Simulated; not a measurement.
Reactions of `N=COC[SeH]`.

Computed with an electronic-structure code on PBE0-D4/def2-TZVP structures; ΔE is electronic, products minus reactants. CCSD(T)/CBS adds triple-zeta CCSD(T) − MP2 to the extrapolated MP2 energy (def2 sets, frozen cores). This one scheme is used for every species, atoms too. DFT in def2-TZVPP. Open shells (•) are unrestricted, without spin–orbit coupling. Spin–orbit coupling would lower the free atoms: a little for C, O; clearly for Se. Bonds to Se are less sure, by a few kJ/mol each and by 10 to 20 or more in all where they break to atoms, as the def2 sets lack core-valence functions. Scalar relativity is left out up to krypton. One conformer a species, not always the lowest. Close contacts that the SMILES don't draw, and that count in the energies: Se···B 2.25 Å in `B[SiH](F)[SeH]`.

```json
{"reaction": "`N=COC[SeH]` + H₂O → `N=CO` + `OC[SeH]`", "CCSD(T)/CBS(def2) (kJ/mol)": "-9"}
{"reaction": "`N=COC[SeH]` + `B[SiH2]F` → `B[SiH](F)[SeH]` + `COC=N`", "CCSD(T)/CBS(def2) (kJ/mol)": "?"}
{"reaction": "`N=COC[SeH]` + HCl → `N=CCl` + `OC[SeH]`", "CCSD(T)/CBS(def2) (kJ/mol)": "24"}
{"reaction": "`N=COC[SeH]` + CH₃OH → `COC[SeH]` + `N=CO`", "CCSD(T)/CBS(def2) (kJ/mol)": "?"}
{"reaction": "`N=COC[SeH]` + `BC=C` → `C=CB[SeH]` + `COC=N`", "CCSD(T)/CBS(def2) (kJ/mol)": "-157"}
{"reaction": "`N=COC[SeH]` + `FCO[SiH3]` → `FCO[SiH2][SeH]` + `COC=N`", "CCSD(T)/CBS(def2) (kJ/mol)": "-137"}
{"reaction": "`N=COC[SeH]` + `O[SiH](O)F` → `O[Si](O)(F)[SeH]` + `COC=N`", "CCSD(T)/CBS(def2) (kJ/mol)": "?"}
{"reaction": "`N=COC[SeH]` → 2 C• + 5 H• + N• + O• + Se•", "CCSD(T)/CBS(def2) (kJ/mol)": "3669"}
{"reaction": "`N=COC[SeH]` + `C=CC` → `C=C(C)[SeH]` + `COC=N`", "CCSD(T)/CBS(def2) (kJ/mol)": "-29"}
{"reaction": "`N=COC[SeH]` + H₂ → `COC=N` + H₂Se", "CCSD(T)/CBS(def2) (kJ/mol)": "-82"}
```

Task: Fill in the missing values. (Best estimate.)

Result: Computed: `N=COC[SeH]` + `B[SiH2]F` → `B[SiH](F)[SeH]` + `COC=N`: -148.4 kJ/mol; `N=COC[SeH]` + CH₃OH → `COC[SeH]` + `N=CO`: -32.2 kJ/mol; `N=COC[SeH]` + `O[SiH](O)F` → `O[Si](O)(F)[SeH]` + `COC=N`: -120.3 kJ/mol.

Largest T1 diagnostic: 0.014, for `N=CO`.

Wall times of runs on species here (2 to 10 atoms): PBE0-D4/def2-TZVPP single point (21 runs), 0.05 to 3.4 s each on 2 to 4 threads; CCSD(T)/def2-TZVPP single point (21 runs), 0.1 s to 4.3 min each on 2 to 4 threads, plus one NVIDIA H100 GPU for one of the runs; PBE0-D4/def2-TZVP relaxation (21 runs), 0.15 to 92 s each on 2 to 4 threads; PBE0-D4/def2-TZVP vibrational analysis (16 runs), 0.15 s to 2.4 min each on 2 to 4 threads. They ran on various AMD EPYC, Arm Neoverse and Intel Xeon processors (where recorded). Some hosts and some GPUs were shared, so the times are rough. The program was a development build.
